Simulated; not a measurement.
A set of 12 reactions (redistribution), with CCSD(T)/CBS values in kJ/mol:

| reaction | ΔE |
| --- | --- |
| `[SiH3][GeH2][CH2]S` + `[CH3][GaH][F]` → `S[CH2][GeH3]` + `[CH3][Ga]([F])[SiH3]` | -1.2 |
| `NB(F)[O][GeH3]` + `O[SiH](F)[SeH]` → `NB(F)[SeH]` + `O[SiH](F)[O][GeH3]` | 3.4 |
| `N[SiH](F)[SiH2]F` + `B/C=C/CF` → `B/C=C\[SiH](N)F` + `FC[SiH2]F` | -13.8 |
| `BCBC` + `F[SiH2]O[SiH2][SiH3]` → `CBO[SiH2][SiH3]` + `BC[SiH2]F` | -8.5 |
| `N[SiH](O)[SiH2]F` + `N[Si](O)(O)F` → `F[SiH2]F` + `N[SiH](O)[Si](N)(O)O` | 6.6 |
| `[NH2][Sn]([F])([Cl])[Cl]` + `N#[C][Ga]([Cl])[Cl]` → `N#[C][Sn]([F])([Cl])[Cl]` + `[NH2][Ga]([Cl])[Cl]` | -8.0 |
| `NB(F)[SiH3]` + `[CH3][Al]([NH2])[SH]` → `CB(N)[SiH3]` + `[NH2][Al]([F])[SH]` | -56.1 |
| `FC[BH][GeH2][AlH2]` + `C[O][AlH2]` → `FC[BH][AlH2]` + `C[O][GeH2][AlH2]` | 141.8 |
| `B[Si](O)(F)[SiH3]` + `CO[SiH2]N` → `B[Si](O)(F)OC` + `N[SiH2][SiH3]` | -18.1 |
| `B[CH2][AlH2]` + `BOC(C)F` → `B[CH2][AlH][CH3]` + `BOCF` | -19.5 |
| `C[SiH2]F` + `B[SiH](O)F` → `C[SiH](O)F` + `B[SiH2]F` | -9.3 |
| `CBC[SiH2]O` + `C[Te]C` → `C[Te][SiH2]O` + `CBCC` | -20.8 |

Gas-phase electronic energies from the program, PBE0-D4/def2-TZVP geometries. CCSD(T)/CBS adds triple-zeta CCSD(T) − MP2 to the extrapolated MP2 energy (def2 sets, frozen cores). This one scheme is used for every species. Double bonds are as drawn, so ΔE can hold a change between cis and trans. Functionals use def2-TZVPP. B3LYP here is the variant with VWN-RPA as its local correlation; programs differ in this. def2 core potentials past Kr. For Ga, Ge, Se, Sn, Te outer-core shells are correlated without core-valence functions, which leaves a few kJ/mol of doubt a bond. Scalar relativity is left out up to krypton. Each species was taken in one conformer, which may not be the lowest. Close contacts that the SMILES don't draw, and that count in the energies: Al···F 2.14 Å in `FC[BH][AlH2]`.

Task: Give the mean, mean absolute and largest difference (level minus CCSD(T)/CBS, kJ/mol) for: PBE-D4, r2SCAN-D4, PBE0-D4, B2PLYP, r2SCAN, PBE0, B3LYP, HF/def2-TZVPP, MP2/def2-TZVPP, SCS-MP2/def2-TZVPP, CCSD/def2-TZVPP, HF/def2-QZVPP, MP2/def2-QZVPP, CCSD/CBS(def2). (Estimate.)

Result: The calculation gave: 
```json
{"level": "PBE-D4", "mean": "1.4", "mean absolute": "6.0", "largest": "16.6"}
{"level": "r2SCAN-D4", "mean": "1.3", "mean absolute": "3.3", "largest": "8.4"}
{"level": "PBE0-D4", "mean": "1.5", "mean absolute": "4.6", "largest": "13.9"}
{"level": "B2PLYP", "mean": "1.0", "mean absolute": "1.8", "largest": "4.0"}
{"level": "r2SCAN", "mean": "1.5", "mean absolute": "3.5", "largest": "9.0"}
{"level": "PBE0", "mean": "2.0", "mean absolute": "5.2", "largest": "15.7"}
{"level": "B3LYP", "mean": "1.9", "mean absolute": "3.8", "largest": "9.1"}
{"level": "HF/def2-TZVPP", "mean": "2.4", "mean absolute": "4.7", "largest": "11.5"}
{"level": "MP2/def2-TZVPP", "mean": "0.0", "mean absolute": "2.2", "largest": "4.9"}
{"level": "SCS-MP2/def2-TZVPP", "mean": "0.0", "mean absolute": "1.6", "largest": "-3.3"}
{"level": "CCSD/def2-TZVPP", "mean": "0.4", "mean absolute": "1.3", "largest": "-2.8"}
{"level": "HF/def2-QZVPP", "mean": "2.1", "mean absolute": "4.5", "largest": "11.1"}
{"level": "MP2/def2-QZVPP", "mean": "-0.2", "mean absolute": "2.5", "largest": "6.5"}
{"level": "CCSD/CBS(def2)", "mean": "0.3", "mean absolute": "1.0", "largest": "2.3"}
```

The largest T1 diagnostic in the set is 0.014, for `[CH3][Ga]([F])[SiH3]` (customary mark 0.02).

CCSD(T)/CBS is a level of theory with its own doubt, and the functionals carry their triple-zeta basis error, so these figures describe this set and don't rank the functionals.

Wall times of runs on species here (5 to 15 atoms): PBE-D4/def2-TZVPP single point (48 runs), 0.55 to 12 s each on 2 to 4 threads, plus one NVIDIA H100 GPU for one of the runs; PBE0-D4/def2-TZVPP single point (48 runs), 0.6 to 11 s each on 2 to 4 threads, plus one NVIDIA H100 GPU for one of the runs; CCSD(T)/def2-QZVPP single point (4 runs), 11 to 20 s each on 2 to 4 threads, plus one NVIDIA H100 GPU for 3 of the runs; MP2/def2-QZVPP single point (44 runs), 4.7 to 51 s each on 2 to 4 threads, plus one NVIDIA H100 GPU for one of the runs; CCSD(T)/def2-TZVPP single point (48 runs), 1.7 s to 18 min each on 2 to 4 threads, plus one NVIDIA H100 GPU for 5 of the runs; PBE0-D4/def2-TZVP vibrational analysis (33 runs), 4.1 s to 4.1 min each on 2 to 4 threads. They ran on various AMD EPYC, Arm Neoverse and Intel Xeon processors (where recorded). Some hosts and some GPUs were shared with other jobs. The program was a development build.
